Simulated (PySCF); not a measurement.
## CH3GeNO: core ionisation energies

Species: Ge(NCO)H3, CH3GeNO.
Geometry (PBE0-D3(BJ)/def2-SVP, Å), atoms numbered from 1 in this order:
```
atom  x, y, z in Å
Ge1   -0.0033   -0.0001   -1.0881
N2    -0.0156    0.0207    0.7254
C3     0.0029    0.0036    1.9194
O4     0.0178   -0.0095    3.0901
H5     1.4630   -0.0022   -1.5408
H6    -0.7345    1.2613   -1.5661
H7    -0.7302   -1.2739   -1.5399
```

Method used: PySCF 2.14.0, delta-SCF UKS SCAN, pcX-2 on the ionised atom, pcseg-1 elsewhere, spin-free X2C. These are vertical core ionisation energies against the vacuum level, from separate self-consistent calculations with and without the core hole.

**Question.** Give the core binding energies atom by atom.

**Answer.** 
```csv
atom(s),environment,level,binding energy (eV),count
C3,carbon bonded to N and O,C 1s,294.61,1
N2,nitrogen bonded to C and Ge,N 1s,405.24,1
O4,oxygen bonded to C,O 1s,538.98,1
```

**Question.** Give the binding energy of O 1s of O4 in hartree and in kJ/mol.

**Answer.** 538.98 eV = 19.8071 Eh = 52004 kJ/mol.

**Question.** Which effective nuclear charge Zeff reproduces each element's mean 1s value in the hydrogen-like formula E = 13.606 eV × Zeff²?

**Answer.** C (Z = 6): mean 294.6 eV, Zeff = 4.65, Z − Zeff = 1.35; N (Z = 7): mean 405.2 eV, Zeff = 5.46, Z − Zeff = 1.54; O (Z = 8): mean 539.0 eV, Zeff = 6.29, Z − Zeff = 1.71. Means run over the listed sites, weighted by atom count.

No level of germanium is listed. Isolated species at its PBE0-D3(BJ)/def2-SVP geometry, gas phase.

On x86-64 server, one thread (shared host), this took 7.5 s.
